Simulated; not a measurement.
`[SiH3][SiH](Br)Br` + `N=C(O)F` → `O/C(F)=N/[SiH3]` + `Br[SiH2]Br`  (cleavage of the Si–Si bond)

Isolated molecules relaxed with PBE0-D4/def2-TZVP; ΔE leaves out vibrations. CBS: MP2 limit from def2 TZ/QZ plus the TZ coupled-cluster correction, frozen cores. Functionals use def2-TZVPP. For Br outer-core shells are correlated without core-valence functions, which leaves a few kJ/mol of doubt a bond. Scalar relativity is left out up to krypton. Each species was taken in one conformer, which may not be the lowest.

CCSD(T)/CBS gives -43.2 kJ/mol.

(1) Another level gave -44.3 kJ/mol. Which?
A. CAM-B3LYP/def2-TZVPP
B. B97M-V/def2-TZVPP
C. BLYP/def2-TZVPP
D. PBE0/def2-TZVPP

Largest T1 diagnostic among the species: 0.013.

## Answers

(1) C. BLYP -44.3, CAM-B3LYP -52.2, PBE0 -33.7, B97M-V -40.1 kJ/mol.

From BLYP to BHLYP (50 % exact exchange), in def2-TZVPP and without D4, ΔE moves by −10.4 kJ/mol. Leaving LDA and LC-ωPBE aside and taking each functional with its dispersion term where it has one, the values, not all of them listed here, spread over 24.0 kJ/mol, from B2PLYP to PBE-D4. The D4 term adds +4.8 kJ/mol with B3LYP and +2.7 kJ/mol with PBE0; it sums over pairs of atoms, weighted by their polarisabilities, and B3LYP, whose exchange is more repulsive, gets the larger term.

B3LYP here is the variant with VWN-RPA as its local correlation; programs differ in this.

CCSD(T)/CBS has its own doubt, a few kJ/mol and more with outer-core shells, so smaller differences from it don't rank the levels.

Wall times of runs on species here (5 to 9 atoms): PBE-D4/def2-TZVPP single point (4 runs), 1.2 to 3.5 s each; PBE0-D4/def2-TZVPP single point (4 runs), 1.2 to 5 s each; PBE0-D4/def2-TZVP relaxation (4 runs), 11 s to 2.5 min each; PBE0-D4/def2-TZVP vibrational analysis (4 runs), 32 s to 3.1 min each. They ran on 2 to 4 threads of various AMD EPYC, Arm Neoverse and Intel Xeon processors. The hosts were shared with other jobs. The program was a development build.
